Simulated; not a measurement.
All-electron atom: Cl I in [Ne] 3s1.5 3p5 4p0.5 (fractional occupations, a model configuration). All-electron calculation, Dirac Kohn-Sham, PBEsol, spin-unpolarised, spherical densities, finite nucleus; open shells fill j = l - 1/2 first; Fermi nuclear charge, rms radius 3.3654 fm. Program: a radial shooting solver on a logarithmic mesh with Libxc functionals.

Unscreened Slater integrals over Kohn-Sham orbitals (cm^-1). Large and small components are both included. Empty in this configuration: 4p3/2.

integral          value
F0(4p1/2,4p1/2)   20878
F0(4p1/2,3p3/2)   27220
G2(4p1/2,3p3/2)  599.43
F0(4p1/2,3p1/2)   27224
G0(4p1/2,3p1/2)  549.50
F0(4p1/2,3s1/2)   27341
G1(4p1/2,3s1/2)  726.64
F0(4p1/2,4p3/2)   20855
G2(4p1/2,4p3/2)   11078
F0(3p3/2,3p3/2)  112870
F2(3p3/2,3p3/2)   56180
F0(3p3/2,3p1/2)  113150
G2(3p3/2,3p1/2)   56307
F0(3p3/2,3s1/2)  121060
G1(3p3/2,3s1/2)   79308
F0(3p3/2,4p3/2)   27151
F2(3p3/2,4p3/2)  2667.6
G0(3p3/2,4p3/2)  549.71
G2(3p3/2,4p3/2)  599.34
F0(3p1/2,3p1/2)  113420
F0(3p1/2,3s1/2)  121400
G1(3p1/2,3s1/2)   79633
F0(3p1/2,4p3/2)   27155
G2(3p1/2,4p3/2)  599.04
F0(3s1/2,3s1/2)  131160
F0(3s1/2,4p3/2)   27272
G1(3s1/2,4p3/2)  732.36
F0(4p3/2,4p3/2)   20833
F2(4p3/2,4p3/2)   11071

Time and hardware: the run behind this took 0.08 s of wall time on one thread (processor not recorded).
